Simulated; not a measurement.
Calculated with an electronic-structure code (gas phase, PBE0-D4/def2-TZVP geometries, no zero-point term in ΔE). CBS: MP2 limit from def2 TZ/QZ plus the TZ coupled-cluster correction, frozen cores. Functionals use def2-TZVPP. Each species was taken in one conformer, which may not be the lowest.

Consider the ligand exchange at the Si–C bond: `F/C(Cl)=C\[SiH3]` + `O=C(O)O` → `O=C(O)O[SiH3]` + `C=C(F)Cl`.

| species | B2PLYP energy (Eh) |
| --- | --- |
| `F/C(Cl)=C\[SiH3]` | -927.84412 |
| `O=C(O)O` | -264.95637 |
| `O=C(O)O[SiH3]` | -555.56782 |
| `C=C(F)Cl` | -637.26157 |

Q: Work out ΔE.

A: ΔE = (-555.56782) + (-637.26157) − (-927.84412) − (-264.95637) = -0.02890 Eh = -18.1 kcal/mol. CCSD(T)/CBS gives -18.0 kcal/mol.

Largest T1 diagnostic among the species: 0.014.

In def2-TZVPP, CCSD(T) changes the Hartree–Fock value by +3.5 kcal/mol (the triples alone add +0.6 kcal/mol) and MP2 changes it by +3.7 kcal/mol. From PBE to PBE0 (25 % exact exchange), in def2-TZVPP and without D4, ΔE moves by −1.0 kcal/mol.

Wall-clock times of runs on species here: PBE0-D4/def2-TZVP vibrational analysis (3 runs), 41 s to 2.8 min each. They ran on 2 threads of Arm Neoverse V1 or Arm Neoverse V2 (where recorded). Some shared hosts; development build.
